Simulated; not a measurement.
`CC#CBO` + `CCC` → `CCCBO` + `C#CC`  (formal exchange of groups at a B–C bond)

Calculated with an electronic-structure code (gas phase, PBE0-D4/def2-TZVP geometries, no zero-point term in ΔE). CBS: MP2 limit from def2 TZ/QZ plus the TZ coupled-cluster correction, frozen cores. This one scheme is used for every species. Functionals use def2-TZVPP. One conformer a species, not always the lowest.

Problem. Is it downhill or uphill in electronic energy at CCSD(T)/CBS, and by how much? (An estimate is asked.)

Solution. Computed: Uphill: ΔE = +48.2 kJ/mol.

Problem. What do these levels give: ωB97X-V, PBE, MP2/def2-TZVPP, HF/def2-QZVPP, MP2/def2-QZVPP, CCSD/CBS(def2)? (An estimate is asked.)

Solution. The program gave: ωB97X-V 48.3, PBE 57.7, MP2/def2-TZVPP 52.4, HF/def2-QZVPP 58.0, MP2/def2-QZVPP 51.4, CCSD/CBS(def2) 48.0 kJ/mol.

Largest T1 diagnostic among the species: 0.014.

The D4 term adds −3.4 kJ/mol with B3LYP and −1.9 kJ/mol with PBE0; it sums over pairs of atoms, weighted by their polarisabilities, and B3LYP, whose exchange is more repulsive, gets the larger term. In def2-TZVPP, CCSD(T) changes the Hartree–Fock value by −8.3 kJ/mol (the triples alone add +0.3 kJ/mol) and MP2 changes it by −5.7 kJ/mol.

B3LYP here is the variant with VWN-RPA as its local correlation; programs differ in this.

Wall-clock times of runs on species here (7 to 14 atoms): PBE0-D4/def2-TZVPP single point (4 runs), 0.75 to 3.1 s each; PBE0-D4/def2-TZVP vibrational analysis (3 runs), 21 s to 1.7 min each. They ran on 2 to 4 threads of AMD EPYC 9R45 or Arm Neoverse V1 (where recorded). Some hosts were shared, and the program was a development build.
